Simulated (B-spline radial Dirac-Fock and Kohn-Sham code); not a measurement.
Photoemission from Ra at Cr Kα (5414.7 eV), detector at θ = 45°, φ = 0°

System: atomic radium, [Rn] 7s2. Model: Dirac-Hartree-Slater photoionisation with a Latter tail; cross sections with all multipoles, angular parameters from the dipole term and its interference with E2. Program: a radial atomic solver. Thresholds are tabulated edges, those marked * orbital energies of the model. For linearly polarised light dσ/dΩ = σ/(4π) [1 + β P₂(cos θ) + (δ + γ cos²θ) sin θ cos φ], with θ from the polarisation vector and φ the angle between the beam and the projection of the electron momentum on the plane normal to the polarisation. The dipole factor is 1 + βP₂ and the non-dipole term is the rest of the bracket. Open shells are filled statistically over j.

Input file task.json (cfg lists n, l and occupation; rrms is the nuclear radius in fm):

```json
{"items": [{
  "Z": 88,
  "q": 0,
  "cfg": [[1, 0, 2], [2, 0, 2], [2, 1, 6], [3, 0, 2], [3, 1, 6], [3, 2, 10], [4, 0, 2], [4, 1, 6], [4, 2, 10], [4, 3, 14], [5, 0, 2], [5, 1, 6], [5, 2, 10], [6, 0, 2], [6, 1, 6], [7, 0, 2]],
  "A": 226,
  "rrms": 5.7211,
  "do": "xps",
  "hv": [54.9, 88.0, 100, 107.0, 134.0, 141.0, 200, 300, 370.0, 400, 561.0, 714.0, 744.0, 800, 954.0, 1290.0, 1830.0, 1900.0, 2000, 2070.0, 2120.0, 2340.0, 2880.0, 3990.0, 5414.7, 8220.0, 10700.0, 11600.0, 12000, 12400.0],
  "edges": {"K": 103922.0, "L1": 19237.0, "L2": 18484.0, "L3": 15444.0, "M1": 4822.0, "M2": 4490.0, "M3": 3792.0, "M4": 3248.0, "M5": 3105.0, "N1": 1208.0, "N2": 1058.0, "N3": 879.0, "N4": 636.0, "N5": 603.0, "N6": 299.0, "N7": 299.0, "O1": 254.0, "O2": 200.0, "O3": 153.0, "O4": 68.0, "O5": 68.0}
}]}
```

Run with: `python xray2_run.py task.json out`

```
subshell  threshold (eV)  σ (kb)     β      γ       δ  dipole factor  non-dipole term  dσ/dΩ (kb/sr)
      3s          4822.0    12.7  1.80   1.44   0.001          1.449           +0.510           1.99
   3p1/2          4490.0    19.1  1.28   0.54   0.071          1.319           +0.241           2.37
   3p3/2          3792.0    45.0  1.42   0.09   0.020          1.354           +0.045           5.01
   3d3/2          3248.0    55.1  1.15  -0.04   0.067          1.288           +0.032           5.78
   3d5/2          3105.0    73.9  1.20   0.07   0.063          1.299           +0.069           8.04
      4s          1208.0    4.36  1.85   0.24  -0.004          1.462           +0.083          0.535
   4p1/2          1058.0    5.63  1.69   0.00  -0.009          1.421           -0.006          0.634
   4p3/2           879.0    11.6  1.72  -0.05   0.009          1.430           -0.010           1.31
   4d3/2           636.0    10.1  1.41   0.40   0.066          1.352           +0.190           1.24
   4d5/2           603.0    13.5  1.33   0.48   0.065          1.333           +0.216           1.67
   4f5/2           299.0    3.04  0.98   1.03   0.226          1.244           +0.523          0.428
   4f7/2           299.0    3.75  0.94   1.05   0.230          1.236           +0.533          0.528
      5s           254.0    1.12  1.86   0.12  -0.004          1.464           +0.039          0.134
   5p1/2           200.0    1.31  1.72   0.00  -0.009          1.429           -0.008          0.148
   5p3/2           153.0    2.56  1.75  -0.02   0.010          1.439           -0.001          0.293
   5d3/2           68.00    1.71  1.43   0.47   0.063          1.358           +0.212          0.214
   5d5/2           68.00    2.26  1.34   0.54   0.063          1.335           +0.237          0.283
      6s          38.98*   0.216  1.86   0.10  -0.004          1.464           +0.031         0.0258
   6p1/2          24.33*   0.210  1.72   0.00  -0.010          1.430           -0.007         0.0238
   6p3/2          18.06*   0.382  1.76  -0.02   0.010          1.440           +0.002         0.0438
      7s           4.55*  0.0205  1.86   0.09  -0.004          1.464           +0.030        0.00244
```

Values without a named source are computed, but for edge energies of neutral atoms, which are taken from tables.
